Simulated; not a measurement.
Reaction (ligand exchange at the In–F bond): `C[CH](C)[In]([F])[CH](C)C` + `CNC` → `C[CH](C)[In]([CH](C)C)[N](C)C` + H–F

Gas-phase electronic energies from the program, PBE0-D4/def2-TZVP geometries. CBS: MP2 limit from def2 TZ/QZ plus the TZ coupled-cluster correction, frozen cores. This one scheme is used for every species. DFT in def2-TZVPP. B3LYP here is the variant with VWN-RPA as its local correlation; programs differ in this. Elements past krypton have def2 core potentials. For In outer-core shells are correlated without core-valence functions, which leaves a few kJ/mol of doubt a bond. One conformer a species, not always the lowest.

CCSD(T)/CBS gives +67.0 kJ/mol.

Task: Another level gave +101.7 kJ/mol. Which?
A. BHLYP/def2-TZVPP
B. B97M-V/def2-TZVPP
C. BLYP/def2-TZVPP
D. B3LYP-D4/def2-TZVPP

Result: A. BHLYP 101.7, B3LYP-D4 83.0, BLYP 108.5, B97M-V 90.9 kJ/mol.

Largest T1 diagnostic among the species: 0.013.

In def2-TZVPP, CCSD(T) changes the Hartree–Fock value by −45.6 kJ/mol (the triples alone add −6.4 kJ/mol) and MP2 changes it by −51.3 kJ/mol. From BLYP to BHLYP (50 % exact exchange), in def2-TZVPP and without D4, ΔE moves by −6.9 kJ/mol. At CCSD(T), def2-SVP lies +5.9 kJ/mol from the extrapolated value and def2-TZVPP −4.0 kJ/mol.

CCSD(T)/CBS has its own doubt, a few kJ/mol and more with outer-core shells, so smaller differences from it don't rank the levels.

Wall times of runs on species here (2 to 30 atoms): PBE0-D4/def2-TZVPP single point (4 runs), 0.15 to 2.9 s each on 2 to 10 threads, plus one NVIDIA H100 GPU for 2 of the runs; PBE0-D4/def2-TZVP vibrational analysis (2 runs), 1.2 to 67 s each on 2 threads. The processor was AMD EPYC 7R13 (where recorded). Some hosts and some GPUs were shared with other jobs. The program was a development build.
